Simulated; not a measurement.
Th43+, configuration [Kr] 4d10 4f1 (the NIST ground configuration).

Method: scalar-relativistic Kohn-Sham, LDA (Slater exchange, VWN5 correlation), spin-polarised, spherical densities, finite nucleus; open shells are filled with parallel spins first (spin-orbit coupling, left out, can overturn this in heavy ions); Fermi nuclear charge, rms radius 5.7848 fm; computed with a radial shooting solver on a logarithmic mesh with Libxc functionals.

Energy parts (hartree):
| part | energy |
|---|---|
| total | -25271.8399 |
| kinetic | 29597.9797 |
| electron-nucleus | -60402.0204 |
| Hartree | 5894.4970 |
| exchange-correlation | -362.2961 |

Orbitals (lengths in bohr, moments of r in powers of bohr; r(max) is where P^2 peaks; r(90%) holds 90 % of the orbital's charge):
1s down: occ. 1; eigenvalue (hartree) -4104.949; <r^4> 2.206e-07; r(max) 0.008461; r(90%) 0.0261
1s up: occ. 1; eigenvalue (hartree) -4104.949; <r^4> 2.206e-07; r(max) 0.008461; r(90%) 0.0261
2s up: occ. 1; eigenvalue (hartree) -817.4771; <r^4> 0.00003054; r(max) 0.05000; r(90%) 0.0925
2s down: occ. 1; eigenvalue (hartree) -817.4731; <r^4> 0.00003054; r(max) 0.05000; r(90%) 0.0925
2p up: occ. 3; eigenvalue (hartree) -696.0739; <r^4> 0.00002717; r(max) 0.04244; r(90%) 0.0897
2p down: occ. 3; eigenvalue (hartree) -696.0704; <r^4> 0.00002716; r(max) 0.04244; r(90%) 0.0897
3s up: occ. 1; eigenvalue (hartree) -255.7991; <r^4> 0.001050; r(max) 0.1411; r(90%) 0.223
3s down: occ. 1; eigenvalue (hartree) -255.7327; <r^4> 0.001050; r(max) 0.1410; r(90%) 0.223
3p up: occ. 3; eigenvalue (hartree) -221.7601; <r^4> 0.001217; r(max) 0.1431; r(90%) 0.232
3p down: occ. 3; eigenvalue (hartree) -221.6911; <r^4> 0.001216; r(max) 0.1431; r(90%) 0.232
3d up: occ. 5; eigenvalue (hartree) -191.4381; <r^4> 0.0009239; r(max) 0.1167; r(90%) 0.218
3d down: occ. 5; eigenvalue (hartree) -191.3838; <r^4> 0.0009229; r(max) 0.1167; r(90%) 0.217
4s up: occ. 1; eigenvalue (hartree) -108.7915; <r^4> 0.01714; r(max) 0.3051; r(90%) 0.445
4s down: occ. 1; eigenvalue (hartree) -108.7041; <r^4> 0.01716; r(max) 0.3051; r(90%) 0.445
4p up: occ. 3; eigenvalue (hartree) -96.72793; <r^4> 0.02155; r(max) 0.3211; r(90%) 0.472
4p down: occ. 3; eigenvalue (hartree) -96.64662; <r^4> 0.02158; r(max) 0.3212; r(90%) 0.472
4d up: occ. 5; eigenvalue (hartree) -84.85902; <r^4> 0.02317; r(max) 0.3177; r(90%) 0.483
4d down: occ. 5; eigenvalue (hartree) -84.77787; <r^4> 0.02320; r(max) 0.3178; r(90%) 0.484
4f up: occ. 1; eigenvalue (hartree) -73.50035; <r^4> 0.01821; r(max) 0.2637; r(90%) 0.459
4f down: occ. 0; eigenvalue (hartree) -73.40372; <r^4> 0.01826; r(max) 0.2638; r(90%) 0.459

The highest occupied level is 4f up at -2000.0 eV. For comparison, the ionisation energy in NIST's Atomic Spectra Database is 2060 eV (theoretical). In exact Kohn-Sham theory the highest level is minus the ionisation energy, but local and semilocal functionals leave it too shallow, through self-interaction and a potential that decays too fast; potentials with the right tail come closer. The density falls to 0.001 e/bohr^3 at r = 0.95 bohr.

The run behind this took 0.21 s (wall time) on one thread (processor not recorded).
